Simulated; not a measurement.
Consider the isomerisation: `C[SiH](O)CF` → `CO[SiH](C)F`.

Isolated molecules relaxed with PBE0-D4/def2-TZVP; ΔE leaves out vibrations. CCSD(T)/CBS is the MP2 limit (def2-TZVPP, def2-QZVPP) plus CCSD(T) − MP2 in def2-TZVPP, frozen cores. Functionals use def2-TZVPP. One conformer a species, not always the lowest.

```json
{"species": "`C[SiH](O)CF`", "r2SCAN-D4 energy (Eh)": "-545.00557"}
{"species": "`CO[SiH](C)F`", "r2SCAN-D4 energy (Eh)": "-545.07110"}
```

(1) Work out ΔE.

(2) What do rigid-rotor, harmonic-oscillator terms from PBE0-D4/def2-TZVP frequencies (298.15 K, 1 bar) make of the CCSD(T)/CBS value? (An estimate is asked.)

Largest T1 diagnostic among the species: 0.011.

Results:

(1) ΔE = (-545.07110) − (-545.00557) = -0.06553 Eh = -172.0 kJ/mol. CCSD(T)/CBS gives -175.6 kJ/mol.

(2) The program gave: ΔZPE = +4.3 kJ/mol, ΔH = -171.6 kJ/mol, ΔS = 0 J/(mol·K), ΔG = -171.4 kJ/mol.

From PBE to PBE0 (25 % exact exchange), in def2-TZVPP and without D4, ΔE moves by −6.4 kJ/mol. In def2-TZVPP, CCSD(T) changes the Hartree–Fock value by +13.7 kJ/mol (the triples alone add +2.1 kJ/mol) and MP2 changes it by +8.8 kJ/mol. Leaving LDA and LC-ωPBE aside and taking each functional with its dispersion term where it has one, the values, not all of them listed here, spread over 22.3 kJ/mol, from BHLYP-D4 to revPBE-D4. LDA lies −3.7 kJ/mol from PBE without D4.

Wall times of runs on species here (12 atoms): revPBE-D4/def2-TZVPP single point (2 runs), 2.3 to 2.4 s each; BHLYP-D4/def2-TZVPP single point (2 runs), 3.3 s each; MP2/def2-QZVPP single point (2 runs), 27 to 35 s each; CCSD(T)/def2-TZVPP single point (2 runs), 2.1 to 4 min each. They ran on 4 threads of Arm Neoverse V1 or Intel Xeon Platinum 8259CL. The hosts were shared with other jobs. The program was a development build.
